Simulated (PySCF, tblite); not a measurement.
Isomers of C6H9NS2. Method: GFN2-xTB as coded in tblite; computed harmonic values from a numerical Hessian at the method's own geometry, unscaled. Errors from tens to a few hundred cm⁻¹ against measured bands are possible. One conformer each.

Electronic energies: PBE0/pcSseg-1 single points on the GFN2-xTB geometries (PySCF, gas phase).

```
                  SMILES  electronic energy, lowest = 0 (kJ/mol)
       CC(C)(C)SC(=S)C#N                                    60.5
C[C@@H]1SCC[C@@H](C#N)S1                                     0.0
             CNc1ccsc1SC                                     2.6
           CSc1csc(CN)c1                                     5.3
```

Problem. How do GFN2-xTB zero-point energies change the relative energies?

Solution. 
```csv
SMILES,ZPE (kJ/mol),of it from modes above 1550 cm⁻¹,electronic (kJ/mol),"with ZPE, lowest = 0 (kJ/mol)",lowest mode (cm⁻¹),rings
C[C@@H]1SCC[C@@H](C#N)S1,362.5,175.3,0.0,1.7,82,1
CNc1ccsc1SC,358.2,175.5,2.6,0.0,28,1
CSc1csc(CN)c1,360.8,187.2,5.3,5.2,31,1
CC(C)(C)SC(=S)C#N,357.9,177.5,60.5,57.6,41,0
```

The zero-point energies span 4.6 kJ/mol, from `CC(C)(C)SC(=S)C#N` to `C[C@@H]1SCC[C@@H](C#N)S1`. With it `CNc1ccsc1SC` becomes the lowest.

Problem. And how do the electronic energies of GFN2-xTB itself compare?

Solution. `C[C@@H]1SCC[C@@H](C#N)S1` 36.3; `CNc1ccsc1SC` 0.0; `CSc1csc(CN)c1` 24.0; `CC(C)(C)SC(=S)C#N` 85.7 kJ/mol, lowest = 0. Against the energies above, taken from the same isomer `C[C@@H]1SCC[C@@H](C#N)S1`, the largest difference is 38.9 kJ/mol.

Problem. What do entropy and thermal enthalpy add at 298.15 K and 1 bar (rigid rotor, harmonic oscillator, one conformer each)?

Solution. 
```tsv
SMILES	point group	symmetry number	S (J/(mol K))	H − H(0) (kJ/mol)	ZPE + H − H(0) − TS (kJ/mol)
C[C@@H]1SCC[C@@H](C#N)S1	C1	1	406.5	28.52	269.8
CNc1ccsc1SC	C1	1	435.8	30.86	259.2
CSc1csc(CN)c1	C1	1	432.5	30.11	261.9
CC(C)(C)SC(=S)C#N	Cs	1	440.7	32.72	259.2
```

Wall times with 18 atoms in the input: PBE0/pcSseg-1 NMR shielding in PySCF (4 runs), 42 s to 1.7 min each. They ran on one thread of various Arm Neoverse and Intel Xeon processors. The hosts were shared, so the times are rough.
